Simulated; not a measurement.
The protactinium ion Pa84+, configuration [He] 2s2 2p3.

All-electron calculation, scalar-relativistic Kohn-Sham, LB94 model potential, spin-polarised, spherical densities, finite nucleus; open shells are filled with parallel spins first (spin-orbit coupling, left out, can overturn this in heavy ions); Fermi nuclear charge, rms radius 5.6995 fm. Program: a radial shooting solver on a logarithmic mesh with Libxc functionals.

Energy parts (eV):
part                  energy
kinetic            508968.82
electron-nucleus  -922884.36
Hartree             15838.52
(The LB94 potential has no energy functional, so no total or exchange-correlation energy is given.)

Orbitals (lengths in bohr, moments of r in powers of bohr; <r^-3> diverges for s and p1/2):
orbital  occ.  eigenvalue (eV)  <r^-3>
1s down     1        -123509.0       -
1s up       1        -123490.0       -
2s up       1        -30371.60       -
2s down     1        -30254.68       -
2p up       3        -26983.51   48710
2p down     0        -26871.43   48800

The highest occupied level is 2p up at -26984 eV. Summed over all electrons, <r^2> = 0.01822 bohr^2, which gives a Langevin (diamagnetic) susceptibility term of -0.0144 x 10^-6 cm^3/mol. Spin moment in Bohr magnetons: 3. For comparison, the ionisation energy in NIST's Atomic Spectra Database is 25970 eV (theoretical). In exact Kohn-Sham theory the highest level is minus the ionisation energy, but local and semilocal functionals leave it too shallow, through self-interaction and a potential that decays too fast; potentials with the right tail come closer.

Timing: the calculation behind this took 0.07 s (wall time) on one thread (processor not recorded).
